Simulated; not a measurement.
Two isomers of CH9NSSi2: A = `NC([SiH3])S[SiH3]`, B = `NC[SiH]([SiH3])S`.

Gas-phase electronic energies from the program, PBE0-D4/def2-TZVP geometries. CBS: MP2 limit from def2 TZ/QZ plus the TZ coupled-cluster correction, frozen cores. Functionals use def2-TZVPP. B3LYP here is the variant with VWN-RPA as its local correlation; programs differ in this. Each species was taken in one conformer, which may not be the lowest.

Task: Which isomer does CCSD(T)/CBS put lower? Give the gap. (Best estimate.)

Result: Computed: B, by 11.3 kcal/mol.

Task: Give E(B) − E(A) in kcal/mol with ωB97M-V, CCSD/def2-TZVPP, PBE0-D4, MP2/def2-TZVPP, r2SCAN-D4, B3LYP-D4, B2PLYP. (Estimate.)

Result: Computed: ωB97M-V -10.9, CCSD/def2-TZVPP -12.0, PBE0-D4 -13.1, MP2/def2-TZVPP -9.9, r2SCAN-D4 -11.6, B3LYP-D4 -10.8, B2PLYP -10.8. None reverses the order clearly.

Largest T1 diagnostic: 0.012.

The D4 term adds +0.8 kcal/mol with B3LYP and +0.3 kcal/mol with PBE0; it sums over pairs of atoms, weighted by their polarisabilities, and B3LYP, whose exchange is more repulsive, gets the larger term.

Wall-clock times of runs on species here (14 atoms): PBE0-D4/def2-TZVPP single point (2 runs), 2.9 to 3 s each; PBE0-D4/def2-TZVP relaxation (2 runs), 36 to 48 s each. They ran on one NVIDIA H100 GPU, with 2 threads of AMD EPYC 7R13. The hosts and some GPUs were shared, so the times are rough. The program was a development build.
